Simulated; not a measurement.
Task: Coulomb parameter of the 4d shell of the cadmium ion Cd3+ in the model configuration [Kr] 4d8 5p1, as a second difference U = [E(n + 0.25) + E(n - 0.25) - 2 E(n)] / (0.25)^2 with all orbitals relaxed. "Bare": the charge of the atom changes with n. "Screened": the 5p shell takes up the change at fixed total charge, which measures U(4d,4d) + U(5p,5p) - 2 U(4d,5p). Calculated with a radial shooting solver on a logarithmic mesh with Libxc functionals: Dirac Kohn-Sham, PBE, spin-unpolarised, spherical densities, point nucleus; open shells are shared between the two j in proportion to 2j + 1. Estimate both.

Result: U(bare) = 16.292 eV, U(screened by 5p) = 3.737 eV.

Time and hardware: 5 timed runs behind this took 0.18 s of wall time each, on one thread (processor not recorded).
